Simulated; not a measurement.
Consider the isomerisation: `OC(F)[SiH2]S` → `O[SiH](F)CS`.

Program: an electronic-structure code. Geometries: PBE0-D4/def2-TZVP. ΔE: electronic, gas phase. CCSD(T)/CBS adds triple-zeta CCSD(T) − MP2 to the extrapolated MP2 energy (def2 sets, frozen cores). Functionals use def2-TZVPP. B3LYP here is the variant with VWN-RPA as its local correlation; programs differ in this. One conformer a species, not always the lowest.

```tsv
level	ΔE (eV)	difference from CCSD(T)/CBS
r2SCAN-D4	-2.93	0.18
PBE0-D4	-2.83	0.28
B3LYP-D4	-2.94	0.17
ωB97M-V	-2.98	0.13
B2PLYP	-3.04	0.07
PBE	-2.68	0.43
r2SCAN	-2.93	0.18
MP2/def2-TZVPP	-3.19	-0.08
CCSD/def2-TZVPP	-3.08	0.03
CCSD(T)/def2-TZVPP	-3.04	0.07
HF/def2-QZVPP	-3.20	-0.09
MP2/def2-QZVPP	-3.24	-0.13
SCS-MP2/def2-QZVPP	-3.20	-0.09
HF/CBS(def2)	-3.20	-0.09
MP2/CBS(def2)	-3.25	-0.14
CCSD/CBS(def2)	-3.15	-0.04
CCSD(T)/CBS	-3.11	0
```

Largest T1 diagnostic among the species: 0.012.

From PBE to PBE0 (25 % exact exchange), in def2-TZVPP and without D4, ΔE moves by −0.15 eV.

CCSD(T)/CBS has its own doubt, a few kJ/mol and more with outer-core shells, so smaller differences from it don't rank the levels.

Wall times of runs on species here (10 atoms): PBE0-D4/def2-TZVPP single point (2 runs), 2.4 to 2.5 s each; CCSD(T)/def2-TZVPP single point (2 runs), 1.8 to 2.1 min each. They ran on 4 threads of Arm Neoverse V2. The hosts were shared, and the program was a development build.
